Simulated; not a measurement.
Reactions of CH₈FNSi₂ (`F[SiH2]NC[SiH3]`).

Program: an electronic-structure code. Geometries: PBE0-D4/def2-TZVP. ΔE: electronic, gas phase. CCSD(T)/CBS is the MP2 limit (def2-TZVPP, def2-QZVPP) plus CCSD(T) − MP2 in def2-TZVPP, frozen cores. This one scheme is used for every species. Functionals use def2-TZVPP. Elements past krypton have def2 core potentials. For As, Sb outer-core shells are correlated without core-valence functions, which leaves a few kJ/mol of doubt a bond. Scalar relativity is left out up to krypton. Each species was taken in one conformer, which may not be the lowest.

| reaction | CCSD(T)/CBS(def2) (kJ/mol) |
| --- | --- |
| `F[SiH2]NC[SiH3]` + `N=C1OCO1` → `N=C1OC([SiH3])O1` + `CN[SiH2]F` | 1 |
| `F[SiH2]NC[SiH3]` + `B[SiH2]O` → `B[SiH2]O[SiH2]F` + `NC[SiH3]` | -64 |
| `F[SiH2]NC[SiH3]` + `F[SiH2]F` → `F[SiH2][SiH](F)F` + `NC[SiH3]` | 97 |
| `F[SiH2]NC[SiH3]` + `BCCO` → `BCC(O)[SiH3]` + `CN[SiH2]F` | ? |
| `F[SiH2]NC[SiH3]` + `[OH][SbH2]` → `[SiH3]C[O][SbH2]` + `N[SiH2]F` | 14 |
| `F[SiH2]NC[SiH3]` + `F[SiH](F)S` → `F[SiH2]S[SiH](F)F` + `NC[SiH3]` | 0 |
| `F[SiH2]NC[SiH3]` + `OB(O)O` → `OB(O)OC[SiH3]` + `N[SiH2]F` | 28 |
| `F[SiH2]NC[SiH3]` + `O[Si](Cl)(Cl)Cl` → `[SiH3]O[Si](Cl)(Cl)Cl` + `CN[SiH2]F` | -126 |
| `F[SiH2]NC[SiH3]` + `O[AsH2]` → `[SiH3]O[AsH2]` + `CN[SiH2]F` | ? |
| `F[SiH2]NC[SiH3]` + H–F → `FCN[SiH2]F` + SiH₄ | ? |

(1) Fill in the missing values. (Estimate.)

Largest T1 diagnostic: 0.015, for `N=C1OC([SiH3])O1`.

## Answers

(1) Computed: `F[SiH2]NC[SiH3]` + `BCCO` → `BCC(O)[SiH3]` + `CN[SiH2]F`: +0.6 kJ/mol; `F[SiH2]NC[SiH3]` + `O[AsH2]` → `[SiH3]O[AsH2]` + `CN[SiH2]F`: -112.3 kJ/mol; `F[SiH2]NC[SiH3]` + H–F → `FCN[SiH2]F` + SiH₄: +35.4 kJ/mol.

Wall times of runs on species here (2 to 14 atoms): PBE0-D4/def2-TZVPP single point (25 runs), 0.15 to 6 s each on 2 to 4 threads, plus one NVIDIA H100 GPU for 2 of the runs; PBE0-D4/def2-TZVP vibrational analysis (17 runs), 1.2 s to 3.2 min each on 2 to 4 threads. They ran on various AMD EPYC, Arm Neoverse and Intel Xeon processors (where recorded). Some hosts and some GPUs were shared, so the times are rough. The program was a development build.
